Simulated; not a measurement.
All-electron atom: Ce28+ in [Ar] 3d10 4s2.

Calculated with a radial shooting solver on a logarithmic mesh with Libxc functionals: Dirac Kohn-Sham, PBE, spin-unpolarised, spherical densities, finite nucleus; Fermi nuclear charge, rms radius 4.8771 fm.

Energy parts (hartree):
| part | energy |
|---|---|
| total | -8468.9975 |
| kinetic | 9109.5537 |
| electron-nucleus | -19518.9295 |
| Hartree | 2117.2345 |
| exchange-correlation | -176.8563 |

Orbitals (lengths in bohr, moments of r in powers of bohr; <r^-3> diverges for s and p1/2; r(90%) holds 90 % of the orbital's charge):
orbital	occ.	eigenvalue (hartree)	<r^2>	r(90%)	<1/r>	<r^-3>
1s1/2	2	-1514.173	0.0008207	0.0443	63.35	-
2s1/2	2	-271.4309	0.01295	0.162	14.96	-
2p1/2	2	-258.4295	0.009487	0.144	14.94	-
2p3/2	4	-241.9428	0.01074	0.152	13.54	7119
3s1/2	2	-83.67266	0.08579	0.402	5.484	-
3p1/2	2	-78.19617	0.08034	0.394	5.402	-
3p3/2	4	-74.83485	0.08722	0.410	5.053	1493
3d3/2	4	-65.39319	0.07011	0.381	4.926	247.5
3d5/2	6	-64.65651	0.07202	0.385	4.837	225.2
4s1/2	2	-38.49675	0.3568	0.797	2.591	-

The highest occupied level is 4s1/2 at -1047.5 eV. For comparison, the ionisation energy in NIST's Atomic Spectra Database is 1060 eV (theoretical). In exact Kohn-Sham theory the highest level is minus the ionisation energy, but local and semilocal functionals leave it too shallow, through self-interaction and a potential that decays too fast; potentials with the right tail come closer.

Timing: the calculation behind this took 0.08 s (wall time) on one thread (processor not recorded).
